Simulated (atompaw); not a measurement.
## Cutoff test, Ta, PAW (atompaw)

* Element: tantalum (Ta)
* Generator: atompaw 4.2.0.5
* Type: PAW
* Functional: PBE
* Relativity: scalar-relativistic
* Frozen core: [Xe] 4f14
* Valence charge: 5
* Reference configuration: 5d3 6s2 6p0
* Partial waves: 6s (bound): rc 3.00 bohr; 6s channel at 2.3 Ry: rc 3.00 bohr; 6p (bound, empty): rc 2.90 bohr; 6p channel at 0.3 Ry: rc 3.00 bohr; 5d (bound): rc 1.60 bohr; 5d channel at 1.1 Ry: rc 3.00 bohr
* Local potential: ultrasoft scheme with l = 3 at 0 Ry, radius 2.40 bohr
* Core correction: smooth core density matched at 2.50 bohr
* Augmentation charge: sinc compensation charge, radius 3.00 bohr; PAW radius 3.00 bohr; waves and projectors: custom polynom2 7 10 vanderbiltortho

The pseudo-atom Hamiltonian at the reference potential is diagonalised in spherical Bessel functions j_l(qr) that vanish at 20 bohr, with q² up to the cutoff. All-electron valence levels (Ry): 6s -0.4000, 6p -0.1022, 5d -0.2639.

Question: How do the lowest levels (Ry) of each channel move with the cutoff, and are there ghosts?

Answer:

```
cutoff (Ry)     s #1     p #1     p #2    p #3     d #1    d #2    f #1  Σ f·Δε (mRy)
          8  -0.3999  -4.5441  -0.1019  0.0478   0.0511  0.1364  0.1066         945.4
         10  -0.4000  -4.5533  -0.1021  0.0478  -0.0343  0.0632  0.1066         689.1
         12  -0.4000  -4.5534  -0.1022  0.0478  -0.1685  0.0580  0.1066         286.2
         15  -0.4000  -4.5534  -0.1022  0.0478  -0.2249  0.0573  0.1066         117.1
         18  -0.4000  -4.5536  -0.1022  0.0478  -0.2555  0.0569  0.1066          25.3
         21  -0.4000  -4.5539  -0.1022  0.0478  -0.2615  0.0569  0.1066           7.2
         25  -0.4000  -4.5541  -0.1022  0.0478  -0.2633  0.0568  0.1066           1.9
         30  -0.4000  -4.5541  -0.1022  0.0478  -0.2636  0.0568  0.1066           1.1
         35  -0.4000  -4.5541  -0.1022  0.0478  -0.2636  0.0568  0.1066           1.0
         40  -0.4000  -4.5541  -0.1022  0.0478  -0.2637  0.0568  0.1066           0.7
         45  -0.4000  -4.5541  -0.1022  0.0478  -0.2637  0.0568  0.1066           0.7
        400  -0.4000  -4.5541  -0.1022  0.0478  -0.2639  0.0568  0.1066           0.0
```

Result: ghost state, extra bound levels that the all-electron valence spectrum of the same l lacks: p at -62.0 eV (a true bound ghost makes a file unfit for plane-wave use); 10 mRy is reached at 21 Ry and 1 mRy at 35 Ry.

Run time: the atompaw run behind this needed 11 s (wall time) on one thread (processor not recorded).
